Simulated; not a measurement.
The numbers below are computed, except where a source is named.
Neutral bohrium, 107 electrons, occupied as [Rn] 5f14 6d5 7s2. Level of theory: scalar-relativistic Kohn-Sham, LB94 model potential, spin-polarised, spherical densities, finite nucleus; open shells are filled with parallel spins first (spin-orbit coupling, left out, can overturn this in heavy ions); Fermi nuclear charge, rms radius 5.97 fm (estimated from 0.836 A^(1/3) + 0.57 fm) (a radial shooting solver on a logarithmic mesh with Libxc functionals).

Normalised radial functions P(r) = r R(r), r in bohr:

```
   r/bohr * 5f down, o 7s up (the largest magnitude, 1.2, reaches the edge; | marks zero, & curves that meet)
 0.001028                             *o
 0.001648                             *o
 0.002642                             *o
 0.004202                             *o
 0.006736                             *o
   0.0108                             &
  0.01731                            o*
  0.02776                           o *
  0.04415                            o|*
  0.07078                             | o *
   0.1135                             |o        *
   0.1819                         o   |              *
   0.2916                             |o   *
   0.4676           *                 |   o
   0.7436  *                   o      |
    1.192              *             o|
    1.911                         *   |             o
    3.064                             *             o
    4.912                             *    o
    7.813                             *o
```

5f down: eigenvalue -42.846 eV, 1 radial node at r = 0.325 bohr, <r> = 0.828 bohr, 90 % of the charge inside 1.27 bohr. 7s up: eigenvalue -12.304 eV, 6 radial nodes at r = 0.0113, 0.0487, 0.126, 0.273, 0.560, 1.24 bohr, <r> = 2.78 bohr, 90 % of the charge inside 4.06 bohr.

Timing: the run behind this took 2.7 s of wall time on one thread (processor not recorded).
